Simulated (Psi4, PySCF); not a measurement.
H$_{6}$BNO$_{2}$ (SMILES N.OBO), singlet, at the geometry of the source list. Base run: BHANDHLYP/6-31G, TDDFT in PySCF.

The PySCF input:
```python
from pyscf import gto, scf, dft, tdscf

mol = gto.M(
    atom='''
B    -0.334000   -0.163500    0.492200
H     0.063600   -1.186200    0.987900
O    -0.075800    1.037500    1.200200
H    -0.050300    0.905200    2.142600
O    -1.574300   -0.213400   -0.172100
H    -1.860200   -1.105800   -0.356700
N     0.821800    0.108600   -0.895800
H     1.461600   -0.647700   -1.100900
H     1.315800    0.944300   -0.606400
H     0.231600    0.321000   -1.691200
''',
    basis='6-31g',
    charge=0,
    spin=0,
    verbose=4,
)

mf = dft.RKS(mol)
mf.xc = 'bhandhlyp'
mf.kernel()
td = mf.TDDFT()
td.nstates = 5
td.kernel()
td.analyze()
```

Programs used: Psi4, PySCF; a row that names a program was run with it.

Each row names what was changed in the base input (with any setting that the change needs).

```
change                                      first excitation (eV)  oscillator strength of the first  second (eV)
------------------------------------------  ---------------------  --------------------------------  -----------
base                                                         8.48                             0.034         8.82
functional = m062x                                           8.26                             0.034         8.59
conv_tol = 1e-3                                              8.48                             0.034         8.82
response = Tamm-Dancoff                                      8.50                             0.037         8.84
functional = pbe0                                            7.53                             0.016         8.06
code = psi4                                                  8.48                             0.034         8.82
states = triplets; response = Tamm-Dancoff                   7.99                                 -         8.20
nstates = 15                                                 8.48                             0.034         8.82
functional = lc_wpbe                                         8.67                             0.022         8.90
guess vectors = 13 for 5 states                              8.48                             0.034         8.82
```

An iterative solver can miss low states, so a row lists the states that it found.
